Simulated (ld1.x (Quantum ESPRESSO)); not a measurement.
PBE TM semilocal dataset for xenon (Xe), scalar-relativistic all-electron reference.

Input for ld1.x (Quantum ESPRESSO) 7.5:

```
&input
   title='Xe', zed=54., rel=1, dft='PBE', iswitch=3,
   config='[Kr] 4d10 5s2 5p6',
   nld=3, rlderiv=1.75, eminld=-6.0, emaxld=5.0, deld=0.02
 /
 &inputp
   pseudotype=1, tm=.true., lloc=1,
   nlcc=.true., rcore=0.35,
   file_pseudopw='Xe.pp', file_wfcaegen='ae.wfc', file_wfcncgen='nc.wfc'
 /
3
5S  1  0   2.00   0.00  1.60  1.60  0.0
4D  3  2  10.00   0.00  0.85  0.85  0.0
5P  2  1   6.00   0.00  0.70  0.70  0.0
 &test
   configts(1)='4d10 5s2 5p6'
 /
```

Command:

```bash
ld1.x < Xe.in > Xe.out
```

Output (shortened: banner, matrices, multipoles, cross overlaps and the repeated all-electron block are left out):

```
[... start of the log left out ...]

     Message from routine run_pseudo:
     Warning: convergence not achieved
     Computing logarithmic derivative in   1.74157
     Computing the partial wave expansion
     R is outside the sphere for l=    0 j= 0.00
       no projector for channel:   1
     R is outside the sphere for l=    2 j= 0.00

     ---------------------- Testing the pseudopotential ----------------------

     Xe
     scalar relativistic calculation

     atomic number is 54.00   valence charge is 18.00
     dft =PBE   lsd =0 sic =0 latt =0  beta=0.20 tr2=1.0E-14
     mesh =1249 r(mesh) = 100.58629 xmin = -7.00 dx = 0.01250

     n l     nl             e AE (Ry)        e PS (Ry)    De AE-PS (Ry)
     3 2     4D   1(10.00)       -4.36464       -0.00000       -4.36464  !
     1 0     5S   1( 2.00)       -1.45100       -0.00000       -1.45100  !
     2 1     5P   1( 6.00)       -0.60521       -0.00000       -0.60521  !

     eps = 2.9E+02  iter =201

     Etot =  -14894.609192 Ry,   -7447.304596 Ha, -202651.481857 eV
     Etotps =  -145.054720 Ry,     -72.527360 Ha,   -1973.570013 eV

     Ekin =      90.187610 Ry,      45.093805 Ha,    1227.064952 eV
     Encl =    -178.116180 Ry,     -89.058090 Ha,   -2423.394083 eV
     Ehrt =      41.640354 Ry,      20.820177 Ha,     566.545878 eV
     Ecxc =    -123.430903 Ry,     -61.715451 Ha,   -1679.362982 eV
     (Ecc =    -104.893746 Ry,     -52.446873 Ha,   -1427.152124 eV)
     Epseu=      24.664397 Ry,      12.332199 Ha,     335.576222 eV

     ---------------------- End of pseudopotential test ----------------------
```

The run took about 1.7 s on one core of a shared server CPU.
